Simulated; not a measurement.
Species: Tl+. Configuration: [Hg].

All-electron calculation, scalar-relativistic Kohn-Sham, PBE, spin-polarised, spherical densities, finite nucleus; Fermi nuclear charge, rms radius 5.4759 fm. Program: a radial shooting solver on a logarithmic mesh with Libxc functionals.

Energy parts (Ry):
part                        energy
total                  -40481.0064
kinetic                 45565.5332
electron-nucleus      -100888.0534
Hartree                 15597.6647
exchange-correlation     -756.1510

Orbitals (lengths in bohr, moments of r in powers of bohr; <r^-3> diverges for s and p1/2):
orbital,occ.,eigenvalue (Ry),<r^4>,<1/r>,<r^-3>
1s,2,-6290.602,3.759e-07,99.38,-
2s,2,-1120.567,0.00005452,23.33,-
2p,6,-964.2346,0.00004488,20.59,28140
3s,2,-267.8845,0.001960,8.650,-
3p,6,-222.8626,0.002176,7.850,6497
3d,10,-176.1177,0.001671,7.374,795.2
4s,2,-60.20203,0.04318,3.719,-
4p,6,-45.43710,0.05790,3.349,1586
4d,10,-28.10028,0.07861,3.008,171.0
5s,2,-10.15603,1.076,1.550,-
4f,14,-8.91681,0.1373,2.605,34.16
5p,6,-6.12968,1.974,1.321,284.8
5d,10,-1.67293,9.030,0.9516,18.29
6s,2,-1.19802,64.86,0.5325,-

The highest occupied level is 6s at -16.300 eV. Summed over all electrons, <r^2> = 52.04 bohr^2, which gives a Langevin (diamagnetic) susceptibility term of -41.2 x 10^-6 cm^3/mol. The electron density at the nucleus is 2.72e+06 e/bohr^3 (large components only).

The calculation behind this needed 0.28 s of wall time on one thread (processor not recorded).
